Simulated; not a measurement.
The magnesium ion Mg9+, 3 electrons, occupied as [He] 2s1. All-electron calculation, scalar-relativistic Kohn-Sham, LDA (Slater exchange, VWN5 correlation), spin-unpolarised, spherical densities, point nucleus; without spin polarisation the odd electron is poorly described. Program: a radial shooting solver on a logarithmic mesh with Libxc functionals.

Normalised radial functions P(r) = r R(r), r in bohr:

r,1s,2s
0.006798,0.5091,0.1636
0.009067,0.6601,0.2120
0.01209,0.8482,0.2721
0.01626,1.0837,0.3469
0.02169,1.3532,0.4315
0.02916,1.6625,0.5263
0.03889,1.9729,0.6163
0.05186,2.2539,0.6862
0.06973,2.4521,0.7073
0.093,2.4873,0.6393
0.124,2.3093,0.4419
0.1668,1.8937,0.0765
0.2224,1.3335,-0.4164
0.2991,0.7498,-0.9593
0.3989,0.3243,-1.3415
0.532,0.0974,-1.3972
0.7153,0.0170,-1.0751
0.954,0.0016,-0.5885
1.272,0.0001,-0.2093
1.711,0.0000,-0.0404

1s: eigenvalue -1622.7 eV, 0 radial nodes, <r> = 0.130 bohr, 90 % of the charge inside 0.232 bohr. 2s: eigenvalue -346.55 eV, 1 radial node at r = 0.175 bohr, <r> = 0.559 bohr, 90 % of the charge inside 0.855 bohr.

The run behind this took 0.02 s (wall time) on one thread (processor not recorded).
